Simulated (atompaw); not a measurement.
# Pseudopotential generation for nitrogen: PAW (atompaw), PBE, scalar-relativistic.

- Element: N
- Generator: atompaw 4.2.0.5
- Type: PAW
- Functional: PBE
- Relativity: scalar-relativistic
- Frozen core: [He]
- Valence charge: 5
- Reference configuration: 2s2 2p2 (charge +1)
- Partial waves: 2s (bound): rc 2.20 bohr; 2s channel at -0.65 Ry: rc 0.95 bohr; 2p (bound): rc 2.20 bohr; 2p channel at -1 Ry: rc 2.20 bohr
- Local potential: troulliermartins scheme with l = 2 at 0 Ry, radius 1.80 bohr
- Core correction: smooth core density matched at 1.70 bohr
- Augmentation charge: besselshape compensation charge, radius 1.96 bohr; PAW radius 2.20 bohr; waves and projectors: custom rrkj gramschmidtortho

Q: Estimate the cutoffs (Ry, on a coarse ladder) from which the occupation-weighted sum of valence levels, in a spherical-Bessel basis at the reference potential, stays within 10 and 1 mRy of its value at 400 Ry.

A: 15 Ry and 18 Ry.

Q: Does the potential have ghost states?

A: No extra level below or beside the all-electron valence levels (s, p, d, f tested).

Q: Is the overlap operator S = 1 + Σ q|β⟩⟨β| positive definite (Bessel basis up to 400 Ry)?

A: Yes: its lowest eigenvalue is 0.68 (p channel).

Q: Which valence shell sets the plane-wave cutoff?

A: 2p: its level needs 15 Ry to come within 1 mRy, against 10 Ry for 2s.

The atompaw run behind this took 0.41 s of wall time on one thread (processor not recorded).
